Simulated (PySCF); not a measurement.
Cards and structures have been mixed up. Pair them.

Structures:
1. `C=CC[Si@H](Cl)N=C`
2. `F[C@@]12C=C[C@H]3C=C[C@@H]1[C@H]32`
3. `[SiH3][CH2][InH2]`
4. `S[SiH]1N[SiH2]N1`
5. `C[O][GaH2]`

Card P (geometry PBE0-D3(BJ)/def2-SVP):
- Rotational constants A, B, C: 39.536, 3.944, 3.669 GHz
- Static isotropic polarisability (CAM-B3LYP/def2-SVPD): 47.3 au
- HOMO energy (CAM-B3LYP/def2-SVPD): -9.34 eV
- Core binding energies (ΔSCF SCAN, pcX-2 on the ionised atom, pcseg-1 elsewhere, spin-free X2C): C1s 292.1, O1s 537.3 eV
- Point group: Cs
- Lowest singlet excitation (TDDFT CAM-B3LYP/def2-SVPD): 5.50 eV (225 nm, f = 0.002)
- Strongest line among the 15 lowest singlet transitions (TDDFT CAM-B3LYP/def2-SVPD): S14 at 8.87 eV (140 nm, f = 0.175)

Card Q (geometry PBE0-D3(BJ)/def2-SVP):
* Rotational constants A, B, C: 16.792, 1.580, 1.524 GHz
* Static isotropic polarisability (B3LYP/def2-SVPD): 82.1 au
* Point group: Cs
* Isotropic shieldings of nuclei other than C and H, by class (GIAO KT2/pcSseg-1 (def2-TZVP on In)): 442 (1 Si) ppm
* Lowest triplet excitation (Tamm–Dancoff) (TDA B3LYP/def2-SVPD): 4.09 eV

Card R (geometry GFN2-xTB):
* Rotational constants A, B, C: 2.257, 1.148, 0.815 GHz
* Static isotropic polarisability (PBE0/def2-SVPD): 96.6 au
* Dipole moment (PBE0/def2-SVPD): 2.34 D
* HOMO energy (PBE0/def2-SVPD): -7.27 eV
* 13C chemical shifts (computed TMS as zero) by class (GIAO PBE0/pcSseg-1): 172.8 (1 C), 139.2 (1 C), 122.4 (1 C), 32.7 (1 C) ppm

Card S (geometry PBE0-D3(BJ)/def2-SVP):
- Rotational constants A, B, C: 6.339, 1.464, 1.386 GHz
- Static isotropic polarisability (CAM-B3LYP/def2-SVPD): 84.0 au
- Isotropic shieldings of nuclei other than C and H, by class (GIAO KT2/pcSseg-2): 218 (2 N), 358 (1 Si), 375 (1 Si), 600 (1 S) ppm
- Strongest line among the 10 lowest singlet transitions (TDDFT CAM-B3LYP/def2-SVPD): S1 at 6.09 eV (204 nm, f = 0.038)
- Vertical ionisation energy (ΔSCF CAM-B3LYP/def2-SVPD): 9.33 eV
- Point group: Cs
- Dipole moment (CAM-B3LYP/def2-SVPD): 1.38 D

Card T (geometry GFN2-xTB):
* Rotational constants A, B, C: 3.191, 1.896, 1.527 GHz
* Static isotropic polarisability (PBE0/def2-SVPD): 79.9 au
* Dipole moment (PBE0/def2-SVPD): 1.86 D
* 13C chemical shifts (computed TMS as zero) by class (GIAO PBE0/pcSseg-1): 137.8 (1 C), 135.5 (1 C), 130.0 (1 C), 122.7 (1 C), 107.6 (1 C), 57.4 (1 C), 56.3 (1 C), 50.6 (1 C) ppm
* Strongest line among the 6 lowest singlet transitions (TDDFT PBE0/def2-SVPD): S4 at 6.41 eV (193 nm, f = 0.109)

Each SMILES stands for a single optimised conformer of the isolated species (atoms past krypton carry core potentials, spin–orbit coupling is left out); the electronic structure was computed with PySCF and density fitting. NMR classes are plain means over equivalent atoms (diastereotopic ones count apart unless rotation or inversion swaps them), as if these changed places fast.

Problem. Which card belongs to which structure?

Solution. P = 5, Q = 3, R = 1, S = 4, T = 2. What ties each card to its structure:
- 1 (card R), C4H8ClNSi, monoisotopic mass 133.0 u, 7 heavy atoms: 4 C in 4 classes; the least shielded carbon (172.8 ppm) is a C=N carbon; an asymmetric top with C = 0.815 GHz, the lowest such constant on the cards; polarisability 96.6 au for 70 electrons; dipole 2.34 D.
- 2 (card T), C8H7F, monoisotopic mass 122.1 u, 9 heavy atoms: 8 C in 8 classes; the least shielded carbon (137.8 ppm) is an alkene CH carbon; an asymmetric top with C = 1.527 GHz; polarisability 79.9 au for 64 electrons; dipole 1.86 D.
- 3 (card Q), CH7InSi, monoisotopic mass 161.9 u, 3 heavy atoms: an asymmetric top with C = 1.524 GHz; polarisability 82.1 au for 76 electrons.
- 4 (card S), H6N2SSi2, monoisotopic mass 122.0 u, 5 heavy atoms: an asymmetric top with C = 1.386 GHz; polarisability 84.0 au for 64 electrons; dipole 1.38 D.
- 5 (card P), CH5GaO, monoisotopic mass 102.0 u, 3 heavy atoms: core lines of C and O; an asymmetric top with C = 3.669 GHz, the highest such constant on the cards; polarisability 47.3 au for 50 electrons.

Run times: 13 timed runs behind this (inputs of 8 to 16 atoms) took 6.5 s to 2 min of wall time each (median 39 s), on one thread of Intel Xeon at 2.7 GHz (where recorded). For example: KT2/pcSseg-1 In:def2-TZVP NMR shielding (10 atoms), 17 s; PBE0-D3(BJ)/def2-SVP geometry optimisation (3 runs, 8 to 11 atoms), 19 to 39 s each; TDDFT CAM-B3LYP/def2-SVPD (2 runs, 8 to 11 atoms), 11 to 77 s each; KT2/pcSseg-2 NMR shielding (11 atoms), 48 s; PBE0/pcSseg-1 NMR shielding (2 runs, 15 to 16 atoms), 39 to 92 s each; TDDFT PBE0/def2-SVPD (2 runs, 15 to 16 atoms), 76 s to 2 min each. Each time covers all that its run computed. Some hosts were shared, so the times are rough.
